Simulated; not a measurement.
Reactions of C3H6BrN (`NC=CCBr`).

Computed with an electronic-structure code on PBE0-D4/def2-TZVP structures; ΔE is electronic, products minus reactants. CCSD(T)/CBS adds triple-zeta CCSD(T) − MP2 to the extrapolated MP2 energy (def2 sets, frozen cores). This one scheme is used for every species, atoms too. Double bonds are as drawn, so ΔE can hold a change between cis and trans. DFT in def2-TZVPP. B3LYP here is the variant with VWN-RPA as its local correlation; programs differ in this. Open shells (•) are unrestricted, without spin–orbit coupling. Spin–orbit coupling would lower the free atoms: a little for C; clearly for Br. For Br outer-core shells are correlated without core-valence functions, so the limit isn't a true one: a few kJ/mol of doubt a bond, and 10 to 20 or more in all where bonds break to atoms. Scalar relativity is left out up to krypton. Each species was taken in one conformer, which may not be the lowest.

```tsv
reaction	MP2/CBS(def2) (kJ/mol)	HF/CBS(def2) (kJ/mol)	r2SCAN-D4 (kJ/mol)	B3LYP-D4 (kJ/mol)	CCSD(T)/CBS(def2) (kJ/mol)
`N/C=C/CBr` + NH₃ → `N/C=C\N` + `CBr`	39	27	38	36	34
`N/C=C/CBr` → `CC(=N)CBr`	-15	-17	-5	-7	-18
`N/C=C/CBr` + H₂ → `C=CCBr` + NH₃	-60	-79	-45	-51	-65
`N/C=C/CBr` + H₂ → `C/C=C/N` + HBr	-55	-83	-54	-56	-63
`N/C=C/CBr` + H₂O → `O/C=C\CBr` + NH₃	27	16	23	22	22
`N/C=C/CBr` + H₂S → `N/C=C/CS` + HBr	6	8	11	11	6
`N/C=C/CBr` + `[SiH3]Cl` → `N/C=C/[SiH2]Cl` + `CBr`	-51	-51	-49	-47	-49
`N/C=C/CBr` → Br• + 3 C• + 6 H• + N•	4266	2984	4211	4210	4191
```

Largest T1 diagnostic: 0.011, for `N/C=C/[SiH2]Cl`.

Wall times of runs on species here (2 to 12 atoms): PBE0-D4/def2-TZVPP single point (15 runs), 0.05 to 3.2 s each; r2SCAN-D4/def2-TZVPP single point (15 runs), 0.2 to 5.5 s each; PBE0-D4/def2-TZVP vibrational analysis (11 runs), 0.15 s to 2.4 min each; CCSD(T)/def2-TZVPP single point (15 runs), 0.1 s to 4 min each. They ran on 2 to 4 threads of various AMD EPYC, Arm Neoverse and Intel Xeon processors (where recorded). Some hosts were shared with other jobs. The program was a development build.
